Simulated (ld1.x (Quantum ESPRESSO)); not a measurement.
Transferability test, PAW potential for Mn (Z = 25)

manganese, PAW, made with ld1.x (Quantum ESPRESSO) 7.5 (PBE, scalar-relativistic). Core [Ar], reference 3d5 4s2 4p0. Waves: 4s (bound): rcut 2.15, rcutus 2.45 bohr; 4s channel at 1.15 Ry: rcut 2.15, rcutus 2.45 bohr; 4p (bound, empty): rcut 3.05, rcutus 3.35 bohr; 4p channel at 1.4 Ry: rcut 3.05, rcutus 3.35 bohr; 3d (bound): rcut 1.85, rcutus 2.20 bohr; 3d channel at 4.55 Ry: rcut 1.85, rcutus 2.20 bohr; 4f channel at 0.3 Ry: rcut 2.45, rcutus 2.65 bohr; 4f channel at 1.3 Ry: rcut 2.45, rcutus 2.65 bohr. Local part: all-electron potential smoothed inside 2.75 bohr (lloc = -1). Core correction: Bessel-smoothed model core inside 2.20 bohr. Augmentation charge: PSQ, inside the norm-conserving radii.

Energies are relative to the spin-unpolarised reference configuration 3d5 4s2 4p0; without spin polarisation the order of configurations can differ from experiment. Not all tests gave a result: 1 of 7 tests not solved or not reliable. Left out of the table: 3d6 4s1 4p0 (solver errors, printed error -385 eV).

```tsv
valence configuration	charge	ΔE all-electron (eV)	error AE − PS (meV)
3d5 4s1 4p0	+1	8.416	-5.8
3d5 4s0 4p0	+2	24.015	-35
3d4 4s0 4p0	+3	56.534	-446
3d5 4s0 4p2	0	7.930	-8.4
3d5.5 4s1.5 4p0	0	-0.482	-33
3d4 4s2 4p1	0	7.801	-195
```

Levels in the configuration 3d4 4s0 4p0:

| level | all-electron (eV) | pseudo (eV) |
| --- | --- | --- |
| 3d | -41.203 | -42.040 |

The run behind this needed 2.9 s on one thread (processor not recorded).
